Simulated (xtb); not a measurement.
H4Al2F2O4, singlet, geometry from GFN2-xTB (such geometries of metal compounds can be far from the true shape), atoms displaced at random by about 0.02 Å a coordinate; GFN2-xTB (xtb).

The xtb input:
```
$ xtb mol.xyz --gfn 2 --opt vtight --json

# file mol.xyz
12

Al     1.36824003     0.00661678    -0.05173177
Al    -1.38077207    -0.04787606     0.02148900
F     -0.01306100     1.18146019     0.01452450
O      2.07160262     0.00328455     1.46749215
H      2.36373263     0.04666405     2.32390077
O      2.11160998     0.05127638    -1.48162061
H      2.17343105     0.00143221    -2.38660131
F      0.00701523    -1.16827777    -0.02567577
O     -2.12062141    -0.02132432     1.46032549
H     -2.22466674    -0.04294547     2.43623787
O     -2.07096116    -0.01987042    -1.42865812
H     -2.36283218    -0.02878910    -2.34287172
```

Output, abridged:

```
   ID    Z sym.   atoms
    1   13 Al     1, 2
    2    9 F      3, 8
    3    8 O      4, 6, 9, 11
    4    1 H      5, 7, 10, 12

           -------------------------------------------------
          |                Calculation Setup                |
           -------------------------------------------------

           -------------------------------------------------
          |                 G F N 2 - x T B                 |
           -------------------------------------------------

          ...................................................
          :                      SETUP                      :
          :.................................................:
          :  # basis functions                  48          :
          :  # atomic orbitals                  46          :
          :  # shells                           22          :
          :  # electrons                        48          :
          :  max. iterations                   250          :
          :  Hamiltonian                  GFN2-xTB          :
          :  restarted?                      false          :
          :  GBSA solvation                  false          :
          :  PC potential                    false          :
          :  electronic temp.          300.0000000     K    :
          :  accuracy                    1.0000000          :
          :  -> integral cutoff          0.2500000E+02      :
          :  -> integral neglect         0.1000000E-07      :
          :  -> SCF convergence          0.1000000E-05 Eh   :
          :  -> wf. convergence          0.1000000E-03 e    :
          :  Broyden damping             0.4000000          :
          :  net charge                          0          :
          :  unpaired electrons                  0          :
          ...................................................

 iter      E             dE          RMSdq      gap      omega  full diag
   1    -30.4387149 -0.304387E+02  0.148E+01    8.88       0.0  T
   2    -30.5130880 -0.743730E-01  0.691E+00    8.74       1.0  T
   3    -30.5348359 -0.217479E-01  0.523E+00    7.36       1.0  T
   4    -30.5375710 -0.273509E-02  0.344E+00    7.38       1.0  T
   5    -30.5423352 -0.476421E-02  0.532E-01    7.94       1.0  T
   6    -30.5417858  0.549395E-03  0.959E-01    7.60       1.0  T
   7    -30.5429152 -0.112939E-02  0.483E-01    7.71       1.0  T
   8    -30.5433207 -0.405485E-03  0.220E-02    7.82       1.3  T
[...]
 * total energy  :   -30.3670299 Eh     change       -0.4413338E-05 Eh
 * total energy  :   -30.3670324 Eh     change       -0.2408237E-05 Eh
 * total energy  :   -30.3670332 Eh     change       -0.8045975E-06 Eh
 * total energy  :   -30.3670334 Eh     change       -0.2751978E-06 Eh
 * total energy  :   -30.3670338 Eh     change       -0.3923742E-06 Eh
 * total energy  :   -30.3670340 Eh     change       -0.2056501E-06 Eh
 * total energy  :   -30.3670342 Eh     change       -0.1347562E-06 Eh
 * total energy  :   -30.3670343 Eh     change       -0.1010249E-06 Eh
 * total energy  :   -30.3670344 Eh     change       -0.1220562E-06 Eh
 * total energy  :   -30.3670345 Eh     change       -0.1333448E-06 Eh
 * total energy  :   -30.3670346 Eh     change       -0.1238626E-06 Eh
 * total energy  :   -30.3670347 Eh     change       -0.9064895E-07 Eh
   *** GEOMETRY OPTIMIZATION CONVERGED AFTER 52 ITERATIONS ***
         :: total energy             -30.367034734777 Eh    ::
[...]
    10   1 H        0.807     0.325     0.649     1.266
    11   8 O        1.542    -0.478    22.502     6.399
    12   1 H        0.807     0.321     0.661     1.276

 Mol. C6AA /au·bohr⁶  :       2178.853665
 Mol. C8AA /au·bohr⁸  :      91332.988150
 Mol. α(0) /au        :         77.330218

Wiberg/Mayer (AO) data.
largest (>0.10) Wiberg bond orders for each atom

 ---------------------------------------------------------------------------
     #   Z sym  total        # sym  WBO       # sym  WBO       # sym  WBO
 ---------------------------------------------------------------------------
     1  13 Al   3.993 --     4 O    1.326     6 O    1.318     8 F    0.629
                             3 F    0.629
     2  13 Al   3.993 --    11 O    1.326     9 O    1.318     3 F    0.629
                             8 F    0.629
     3   9 F    1.384 --     2 Al   0.629     1 Al   0.629
     4   8 O    2.275 --     1 Al   1.326     5 H    0.860
     5   1 H    0.897 --     4 O    0.860
     6   8 O    2.266 --     1 Al   1.318     7 H    0.859
     7   1 H    0.894 --     6 O    0.859
     8   9 F    1.384 --     1 Al   0.629     2 Al   0.629
     9   8 O    2.266 --     2 Al   1.318    10 H    0.859
    10   1 H    0.894 --     9 O    0.859
    11   8 O    2.275 --     2 Al   1.326    12 H    0.860
    12   1 H    0.897 --    11 O    0.860
 ---------------------------------------------------------------------------

Topologies differ in total number of bonds
Writing topology from bond orders to xtbtopo.mol

molecular dipole:
                 x           y           z       tot (Debye)
 q only:       -0.005       0.000       0.003
   full:       -0.007       0.000       0.004       0.020
molecular quadrupole (traceless):
                xx          xy          yy          xz          yz          zz
 q only:       -1.911       0.082      -8.596       2.329      -0.029      10.507
  q+dip:       -6.006       0.044      -9.842       3.021      -0.041      15.849
   full:       -3.257       0.057      -8.448       3.534      -0.016      11.705

optimized geometry written to: xtbopt.xyz

           -------------------------------------------------
          | TOTAL ENERGY              -30.367034734777 Eh   |
          | GRADIENT NORM               0.000094407152 Eh/α |
          | HOMO-LUMO GAP               8.133445388765 eV   |
           -------------------------------------------------

normal termination of xtb
```
